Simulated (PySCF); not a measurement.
Someone meant to run HF/6-31G* (PySCF) on CH₃Si, doublet, geometry from GFN2-xTB.

PySCF was given this input:
```python
from pyscf import gto, scf

mol = gto.Mole()
mol.atom = '''
C     1.17235399   -0.51759579    0.06293167
Si   -0.45520809    0.16575315   -0.02265336
H     2.03284901    0.15627040    0.05580559
H     2.03284901    0.15627040    0.05580559
H    -1.16628321    1.45656207   -0.11024969
H    -1.52777651   -0.82780188   -0.00599886
'''
mol.basis = '6-31g*'
mol.charge = 0
mol.spin = 1
mol.verbose = 5
mol.build()

mf = scf.UHF(mol)
mf.kernel()
```

Output, abridged:

```
Traceback (most recent call last):
  File "input.py", line 16, in <module>
  File "site-packages/pyscf/gto/mole.py", line 2604, in build
  File "site-packages/pyscf/gto/mole.py", line 2392, in nelec
RuntimeError: Electron number 24 and spin 1 are not consistent
Note mol.spin = 2S = Nalpha - Nbeta, not 2S+1
```

Problem. Diagnose this run.

Solution. The line of atom 3 was pasted twice. The program stops before any SCF cycle: `RuntimeError: Electron number 24 and spin 1 are not consistent`. Mend: delete the second copy.
```diff
 mol.atom = '''
-C     1.17235399   -0.51759579    0.06293167
-Si   -0.45520809    0.16575315   -0.02265336
-H     2.03284901    0.15627040    0.05580559
-H     2.03284901    0.15627040    0.05580559
-H    -1.16628321    1.45656207   -0.11024969
-H    -1.52777651   -0.82780188   -0.00599886
+    C     1.172354   -0.517596    0.062932
+    Si   -0.455208    0.165753   -0.022653
+    H     2.032849    0.156270    0.055806
+    H    -1.166283    1.456562   -0.110250
+    H    -1.527777   -0.827802   -0.005999
 '''
```
The mended run converges to -328.35021 Eh.
